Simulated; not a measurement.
## Nudged elastic band run: F$_{3}$H$_{3}$O$_{2}$W

Input file:

```yaml
crystal:
  periodic: [false, false, false]
  atoms:
    - { symbol: W, position_ang: [0.217031, -0.14374, 0.087326] }
    - { symbol: H, position_ang: [0.529732, 0.342129, 1.692045] }
    - { symbol: O, position_ang: [2.074095, -0.231747, 0.240807] }
    - { symbol: H, position_ang: [2.578544, -0.244958, 1.061955] }
    - { symbol: F, position_ang: [-0.277021, 1.648348, -0.042191] }
    - { symbol: F, position_ang: [-1.5376, -0.276296, 0.747536] }
    - { symbol: O, position_ang: [0.079428, -1.999658, 0.231144] }
    - { symbol: H, position_ang: [-0.741666, -2.483933, 0.39087] }
    - { symbol: F, position_ang: [0.566257, 0.070855, -1.748491] }
basis:
  gaussian: { orbitals: def2-SVP }
hamiltonian:
  xc: pbe0
  dispersion: d4
neb:
  order_check: false
  images: 9
  f_tol: 0.05
  max_iterations: 60
  final_atoms:
    - { symbol: W, position_ang: [-0.39731183, -0.18303653, 0.13023838] }
    - { symbol: H, position_ang: [2.22987629, 0.00770724, -0.09863137] }
    - { symbol: O, position_ang: [1.78531017, -0.3038798, 0.71455152] }
    - { symbol: H, position_ang: [1.99799563, 0.31607027, 1.42506904] }
    - { symbol: F, position_ang: [-0.12685746, 1.58432668, 0.66936356] }
    - { symbol: F, position_ang: [-2.21279688, 0.05272509, 0.43658459] }
    - { symbol: O, position_ang: [-0.42209413, -2.01060465, 0.17653321] }
    - { symbol: H, position_ang: [-0.15924019, -2.84500567, 0.57174663] }
    - { symbol: F, position_ang: [0.7939184, 0.06269738, -1.36445455] }
  initial_path:
    images:
      - { positions_ang: [[0.217031, -0.14374, 0.087326], [0.529732, 0.342129, 1.692045], [2.074095, -0.231747, 0.240807], [2.578544, -0.244958, 1.061955], [-0.277021, 1.648348, -0.042191], [-1.5376, -0.276296, 0.747536], [0.079428, -1.999658, 0.231144], [-0.741666, -2.483933, 0.39087], [0.566257, 0.070855, -1.748491]] }
      - { positions_ang: [[0.17094248, -0.11646402, 0.07164771], [0.59120448, 0.27845777, 1.69963947], [2.04624001, -0.18107904, 0.37140751], [2.51868575, -0.38151392, 1.02464067], [-0.22746895, 1.6871573, -0.03709156], [-1.60251483, -0.22549411, 0.61301303], [0.06418413, -1.98914695, 0.19207714], [-0.50964214, -2.44089371, 0.49240194], [0.43716907, 0.04997668, -1.76673492]] }
      - { positions_ang: [[0.12485396, -0.08918804, 0.05596943], [0.65267697, 0.21478654, 1.70723394], [2.01838502, -0.13041108, 0.50200803], [2.45882749, -0.51806984, 0.98732634], [-0.1779169, 1.72596659, -0.03199211], [-1.66742966, -0.17469221, 0.47849005], [0.04894025, -1.97863589, 0.15301028], [-0.27761828, -2.39785442, 0.59393388], [0.30808115, 0.02909835, -1.78497884]] }
      - { positions_ang: [[0.07876545, -0.06191206, 0.04029114], [0.71414945, 0.15111532, 1.71482841], [1.99053003, -0.07974312, 0.63260854], [2.39896924, -0.65462576, 0.95001201], [-0.12836486, 1.76477589, -0.02689267], [-1.73234448, -0.12389032, 0.34396708], [0.03369638, -1.96812484, 0.11394342], [-0.04559443, -2.35481513, 0.69546583], [0.17899322, 0.00822003, -1.80322276]] }
      - { positions_ang: [[0.03267693, -0.03463608, 0.02461285], [0.77562193, 0.08744409, 1.72242288], [1.96267504, -0.02907516, 0.76320905], [2.33911098, -0.79118169, 0.91269768], [-0.07881281, 1.80358518, -0.02179323], [-1.79725931, -0.07308842, 0.20944411], [0.0184525, -1.95761379, 0.07487656], [0.18642943, -2.31177584, 0.79699777], [0.0499053, -0.0126583, -1.82146668]] }
      - { positions_ang: [[-0.01341159, -0.0073601, 0.00893457], [0.83709441, 0.02377286, 1.73001735], [1.93482005, 0.0215928, 0.89380957], [2.27925273, -0.92773761, 0.87538335], [-0.02926076, 1.84239448, -0.01669378], [-1.86217414, -0.02228653, 0.07492114], [0.00320863, -1.94710273, 0.0358097], [0.41845329, -2.26873655, 0.89852971], [-0.07918263, -0.03353662, -1.8397106]] }
      - { positions_ang: [[-0.09019164, -0.04249538, 0.03319533], [1.11565079, 0.02055974, 1.36428761], [1.90491808, -0.04350172, 0.85795796], [2.22300131, -0.67897603, 0.98532049], [-0.0487801, 1.79078092, 0.12051768], [-1.93229869, -0.0072842, 0.14725383], [-0.08185192, -1.95980312, 0.0639544], [0.30291459, -2.38399037, 0.8331731], [0.09543758, -0.01428982, -1.74465939]] }
      - { positions_ang: [[-0.16697168, -0.07763067, 0.05745609], [1.39420717, 0.01734661, 0.99855786], [1.8750161, -0.10859624, 0.82210635], [2.16674989, -0.43021446, 1.09525763], [-0.06829944, 1.73916736, 0.25772915], [-2.00242324, 0.00771812, 0.21958652], [-0.16691248, -1.9725035, 0.0920991], [0.1873759, -2.4992442, 0.76781648], [0.27005778, 0.00495698, -1.64960818]] }
      - { positions_ang: [[-0.24375173, -0.11276596, 0.08171685], [1.67276354, 0.01413349, 0.63282812], [1.84511412, -0.17369076, 0.78625474], [2.11049847, -0.18145288, 1.20519477], [-0.08781878, 1.6875538, 0.39494062], [-2.07254779, 0.02272044, 0.29191921], [-0.25197303, -1.98520389, 0.1202438], [0.0718372, -2.61449802, 0.70245986], [0.44467799, 0.02420378, -1.55455697]] }
      - { positions_ang: [[-0.32053178, -0.14790125, 0.10597761], [1.95131992, 0.01092036, 0.26709837], [1.81521215, -0.23878528, 0.75040313], [2.05424705, 0.06730869, 1.3151319], [-0.10733812, 1.63594024, 0.53215209], [-2.14267233, 0.03772277, 0.3642519], [-0.33703358, -1.99790427, 0.14838851], [-0.0437015, -2.72975185, 0.63710325], [0.61929819, 0.04345058, -1.45950576]] }
      - { positions_ang: [[-0.39731183, -0.18303653, 0.13023838], [2.22987629, 0.00770724, -0.09863137], [1.78531017, -0.3038798, 0.71455152], [1.99799563, 0.31607027, 1.42506904], [-0.12685746, 1.58432668, 0.66936356], [-2.21279688, 0.05272509, 0.43658459], [-0.42209413, -2.01060465, 0.17653321], [-0.15924019, -2.84500567, 0.57174663], [0.7939184, 0.06269738, -1.36445455]] }
```

Run as:

```bash
$ dft run input.yaml --threads 4 --pin off --max-ram 5120MiB --backend cpu --events-out ev --progress --plain --runs-dir out
```

Output, in part (warnings, iteration lines):

```
NEB end point (image 0): max|allowed force component| = 2.105e-2 eV/Å (the criterion of neb.relax_end_points is 1.000e-2)
NEB end point (image 10): max|allowed force component| = 2.143e-2 eV/Å (the criterion of neb.relax_end_points is 1.000e-2)
NEB iter   1: max|band force component| = 5.193e2 eV/Å  barrier→ = 128.5415 eV  barrier← = 128.0170 eV  Δτ_max = 0.2000 Å  (637 SCF iters)
NEB iter   2: max|band force component| = 3.478e2 eV/Å  barrier→ = 84.3876 eV  barrier← = 83.8631 eV  Δτ_max = 0.2000 Å  (422 SCF iters)
NEB iter   3: max|band force component| = 1.595e2 eV/Å  barrier→ = 44.2036 eV  barrier← = 43.6791 eV  Δτ_max = 0.1933 Å  (407 SCF iters)
NEB iter   4: max|band force component| = 1.140e2 eV/Å  barrier→ = 21.9820 eV  barrier← = 21.4575 eV  Δτ_max = 0.1019 Å  (378 SCF iters)
NEB iter   5: max|band force component| = 7.868e1 eV/Å  barrier→ = 13.5707 eV  barrier← = 13.0462 eV  Δτ_max = 0.1021 Å  (368 SCF iters)
NEB iter   6: max|band force component| = 4.200e1 eV/Å  barrier→ = 6.8124 eV  barrier← = 6.2879 eV  Δτ_max = 0.1995 Å  (372 SCF iters)
NEB iter   7: max|band force component| = 2.360e1 eV/Å  barrier→ = 6.4944 eV  barrier← = 5.9699 eV  Δτ_max = 0.2000 Å  (371 SCF iters)
NEB iter   8: max|band force component| = 1.588e1 eV/Å  barrier→ = 4.8656 eV  barrier← = 4.3411 eV  Δτ_max = 0.2000 Å  (397 SCF iters)
NEB iter   9: max|band force component| = 2.737e1 eV/Å  barrier→ = 6.4134 eV  barrier← = 5.8889 eV  Δτ_max = 0.1012 Å  (385 SCF iters)
NEB iter  10: max|band force component| = 9.548e0 eV/Å  barrier→ = 3.1857 eV  barrier← = 2.6612 eV  Δτ_max = 0.2000 Å  (373 SCF iters)
NEB iter  11: max|band force component| = 8.339e0 eV/Å  barrier→ = 2.1368 eV  barrier← = 1.6123 eV  Δτ_max = 0.2000 Å  (377 SCF iters)
NEB iter  12: max|band force component| = 2.126e1 eV/Å  barrier→ = 3.5163 eV  barrier← = 2.9918 eV  Δτ_max = 0.1015 Å  (393 SCF iters)
NEB iter  13: max|band force component| = 5.160e0 eV/Å  barrier→ = 1.8557 eV  barrier← = 1.3312 eV  Δτ_max = 0.1986 Å  (349 SCF iters)
NEB iter  14: max|band force component| = 2.290e0 eV/Å  barrier→ = 2.1209 eV  barrier← = 1.5964 eV  Δτ_max = 0.2000 Å  (360 SCF iters)
NEB iter  15: max|band force component| = 1.382e0 eV/Å  barrier→ = 1.9977 eV  barrier← = 1.4732 eV  Δτ_max = 0.2000 Å  (378 SCF iters)
NEB iter  16: max|band force component| = 8.362e0 eV/Å  barrier→ = 2.0767 eV  barrier← = 1.5522 eV  Δτ_max = 0.1009 Å  (380 SCF iters)
NEB iter  17: max|band force component| = 1.159e0 eV/Å  barrier→ = 1.1616 eV  barrier← = 0.6371 eV  Δτ_max = 0.2000 Å  (360 SCF iters)
NEB iter  18: max|band force component| = 1.815e0 eV/Å  barrier→ = 1.1100 eV  barrier← = 0.5855 eV  Δτ_max = 0.1009 Å  (375 SCF iters)
NEB iter  19: max|band force component| = 9.471e-1 eV/Å  barrier→ = 0.9641 eV  barrier← = 0.4396 eV  Δτ_max = 0.2000 Å  (350 SCF iters)
NEB iter  20: max|band force component| = 8.258e-1 eV/Å  barrier→ = 1.1456 eV  barrier← = 0.6211 eV  Δτ_max = 0.1991 Å  (368 SCF iters)
NEB iter  21: max|band force component| = 6.024e-1 eV/Å  barrier→ = 1.2875 eV  barrier← = 0.7630 eV  Δτ_max = 0.2000 Å  (368 SCF iters)
NEB iter  22: max|band force component| = 9.048e-1 eV/Å  barrier→ = 1.2202 eV  barrier← = 0.6957 eV  Δτ_max = 0.1004 Å  (371 SCF iters)
NEB iter  23: max|band force component| = 8.449e-1 eV/Å  barrier→ = 1.0365 eV  barrier← = 0.5120 eV  Δτ_max = 0.1024 Å  (354 SCF iters)
NEB iter  24: max|band force component| = 4.851e-1 eV/Å  barrier→ = 0.8925 eV  barrier← = 0.3680 eV  CI = image 5  Δτ_max = 0.1005 Å  (352 SCF iters)
NEB iter  25: max|band force component| = 4.094e-1 eV/Å  barrier→ = 0.8910 eV  barrier← = 0.3666 eV  CI = image 5  Δτ_max = 0.1009 Å  (351 SCF iters)
NEB iter  26: max|band force component| = 5.356e-1 eV/Å  barrier→ = 0.8968 eV  barrier← = 0.3723 eV  CI = image 7  Δτ_max = 0.1009 Å  (352 SCF iters)
NEB iter  27: max|band force component| = 4.417e-1 eV/Å  barrier→ = 0.9865 eV  barrier← = 0.4620 eV  CI = image 7  Δτ_max = 0.1009 Å  (348 SCF iters)
NEB iter  28: max|band force component| = 5.602e-1 eV/Å  barrier→ = 1.0297 eV  barrier← = 0.5052 eV  CI = image 7  Δτ_max = 0.1008 Å  (361 SCF iters)
NEB iter  29: max|band force component| = 8.093e-1 eV/Å  barrier→ = 1.0916 eV  barrier← = 0.5671 eV  CI = image 7  Δτ_max = 0.0503 Å  (361 SCF iters)
NEB iter  30: max|band force component| = 8.689e-1 eV/Å  barrier→ = 1.1192 eV  barrier← = 0.5947 eV  CI = image 7  Δτ_max = 0.1013 Å  (355 SCF iters)
NEB iter  31: max|band force component| = 8.943e-1 eV/Å  barrier→ = 1.1814 eV  barrier← = 0.6570 eV  CI = image 7  Δτ_max = 0.2000 Å  (357 SCF iters)
NEB iter  32: max|band force component| = 1.321e0 eV/Å  barrier→ = 1.1656 eV  barrier← = 0.6411 eV  CI = image 7  Δτ_max = 0.2000 Å  (378 SCF iters)
NEB iter  33: max|band force component| = 1.456e0 eV/Å  barrier→ = 1.1555 eV  barrier← = 0.6310 eV  CI = image 7  Δτ_max = 0.1014 Å  (376 SCF iters)
NEB iter  34: max|band force component| = 1.662e0 eV/Å  barrier→ = 1.1450 eV  barrier← = 0.6205 eV  CI = image 7  Δτ_max = 0.1014 Å  (362 SCF iters)
NEB iter  35: max|band force component| = 1.359e0 eV/Å  barrier→ = 1.1418 eV  barrier← = 0.6173 eV  CI = image 7  Δτ_max = 0.1001 Å  (362 SCF iters)
NEB iter  36: max|band force component| = 1.070e0 eV/Å  barrier→ = 1.1409 eV  barrier← = 0.6164 eV  CI = image 7  Δτ_max = 0.2000 Å  (353 SCF iters)
NEB iter  37: max|band force component| = 1.276e0 eV/Å  barrier→ = 1.3166 eV  barrier← = 0.7921 eV  CI = image 4  Δτ_max = 0.2000 Å  (371 SCF iters)
NEB iter  38: max|band force component| = 1.027e0 eV/Å  barrier→ = 1.0367 eV  barrier← = 0.5122 eV  CI = image 7  Δτ_max = 0.2000 Å  (365 SCF iters)
NEB iter  39: max|band force component| = 1.887e0 eV/Å  barrier→ = 1.5653 eV  barrier← = 1.0408 eV  CI = image 4  Δτ_max = 0.1995 Å  (366 SCF iters)
NEB iter  40: max|band force component| = 1.422e0 eV/Å  barrier→ = 1.2755 eV  barrier← = 0.7511 eV  CI = image 4  Δτ_max = 0.1994 Å  (359 SCF iters)
NEB iter  41: max|band force component| = 1.399e0 eV/Å  barrier→ = 1.2043 eV  barrier← = 0.6799 eV  CI = image 4  Δτ_max = 0.1966 Å  (372 SCF iters)
NEB iter  42: max|band force component| = 1.165e0 eV/Å  barrier→ = 1.2511 eV  barrier← = 0.7266 eV  CI = image 4  Δτ_max = 0.1972 Å  (352 SCF iters)
NEB iter  43: max|band force component| = 1.026e0 eV/Å  barrier→ = 1.3123 eV  barrier← = 0.7878 eV  CI = image 4  Δτ_max = 0.2000 Å  (362 SCF iters)
NEB iter  44: max|band force component| = 4.991e-1 eV/Å  barrier→ = 1.2675 eV  barrier← = 0.7430 eV  CI = image 4  Δτ_max = 0.1979 Å  (365 SCF iters)
NEB iter  45: max|band force component| = 9.478e-1 eV/Å  barrier→ = 1.2551 eV  barrier← = 0.7306 eV  CI = image 7  Δτ_max = 0.1029 Å  (363 SCF iters)
NEB iter  46: max|band force component| = 6.099e-1 eV/Å  barrier→ = 1.3060 eV  barrier← = 0.7815 eV  CI = image 4  Δτ_max = 0.1001 Å  (356 SCF iters)
NEB iter  47: max|band force component| = 4.637e-1 eV/Å  barrier→ = 1.2250 eV  barrier← = 0.7005 eV  CI = image 4  Δτ_max = 0.1007 Å  (354 SCF iters)
NEB iter  48: max|band force component| = 6.084e-1 eV/Å  barrier→ = 1.2074 eV  barrier← = 0.6829 eV  CI = image 4  Δτ_max = 0.0500 Å  (350 SCF iters)
NEB iter  49: max|band force component| = 4.894e-1 eV/Å  barrier→ = 1.2057 eV  barrier← = 0.6813 eV  CI = image 4  Δτ_max = 0.0500 Å  (355 SCF iters)
NEB iter  50: max|band force component| = 2.282e-1 eV/Å  barrier→ = 1.2032 eV  barrier← = 0.6787 eV  CI = image 4  Δτ_max = 0.1004 Å  (357 SCF iters)
NEB iter  51: max|band force component| = 2.065e-1 eV/Å  barrier→ = 1.1983 eV  barrier← = 0.6738 eV  CI = image 4  Δτ_max = 0.1000 Å  (355 SCF iters)
NEB iter  52: max|band force component| = 2.270e-1 eV/Å  barrier→ = 1.1927 eV  barrier← = 0.6682 eV  CI = image 4  Δτ_max = 0.1001 Å  (351 SCF iters)
NEB iter  53: max|band force component| = 1.901e-1 eV/Å  barrier→ = 1.1871 eV  barrier← = 0.6626 eV  CI = image 4  Δτ_max = 0.1000 Å  (351 SCF iters)
NEB iter  54: max|band force component| = 2.177e-1 eV/Å  barrier→ = 1.1830 eV  barrier← = 0.6585 eV  CI = image 4  Δτ_max = 0.0501 Å  (351 SCF iters)
NEB iter  55: max|band force component| = 2.903e-1 eV/Å  barrier→ = 1.1811 eV  barrier← = 0.6567 eV  CI = image 4  Δτ_max = 0.0502 Å  (357 SCF iters)
NEB iter  56: max|band force component| = 3.977e-1 eV/Å  barrier→ = 1.1787 eV  barrier← = 0.6542 eV  CI = image 4  Δτ_max = 0.1000 Å  (352 SCF iters)
NEB iter  57: max|band force component| = 1.033e0 eV/Å  barrier→ = 1.1846 eV  barrier← = 0.6602 eV  CI = image 4  Δτ_max = 0.0498 Å  (361 SCF iters)
NEB iter  58: max|band force component| = 6.215e-1 eV/Å  barrier→ = 1.1802 eV  barrier← = 0.6557 eV  CI = image 4  Δτ_max = 0.0869 Å  (358 SCF iters)
NEB iter  59: max|band force component| = 8.148e-1 eV/Å  barrier→ = 1.1777 eV  barrier← = 0.6532 eV  CI = image 4  Δτ_max = 0.2000 Å  (358 SCF iters)
NEB iter  60: max|band force component| = 1.340e0 eV/Å  barrier→ = 1.1754 eV  barrier← = 0.6509 eV  CI = image 4  Δτ_max = 0.2000 Å  (367 SCF iters)
Error: NEB band did not converge after 60 iterations: max|band force component| = 1.34e0 eV/Å (threshold 5.0e-2); raise `neb.max_iterations` in a new run, which can start from the last band evaluated (`neb.initial_path`, with `crystal.atoms` and `neb.final_atoms` set to its first and last images), …
```

The run ended unconverged. The band didn't meet its force threshold, so its energies are provisional: the largest band force was still 1.34 eV/Å, and over the last iterations the top stayed at 1.18 eV. Neighbouring images lie up to 2.6 Å apart, so the band is torn or far too coarse. Inner images lie below an end point, which means an intermediate or an end that isn't the lowest structure nearby. The orbitals stay closed-shell, which can raise the energy where a bond breaks towards radicals; this wasn't checked here.

Final band (atoms are numbered from 1 in the order of the input):

| image | path coordinate (Å) | energy (kJ/mol) | W1–H2 (Å) | H2–O3 (Å) |
| --- | --- | --- | --- | --- |
| 0 | 0.00 | 0.0 | 1.71 | 2.20 |
| 1 | 2.62 | 9.7 | 1.71 | 2.43 |
| 2 | 5.23 | 8.3 | 1.69 | 2.30 |
| 3 | 7.84 | 6.9 | 1.71 | 2.42 |
| 4 | 10.44 | 113.4 | 2.90 | 0.97 |
| 5 | 12.12 | 38.2 | 2.66 | 0.98 |
| 6 | 13.79 | 89.4 | 3.02 | 0.97 |
| 7 | 15.92 | 85.9 | 2.87 | 0.98 |
| 8 | 18.14 | 69.1 | 2.97 | 0.96 |
| 9 | 20.37 | 80.3 | 2.79 | 0.97 |
| 10 | 22.60 | 50.6 | 2.64 | 0.98 |

The run took 20 min on 4 threads of Arm Neoverse V2, with other jobs on the host, peak memory 0.29 GiB.
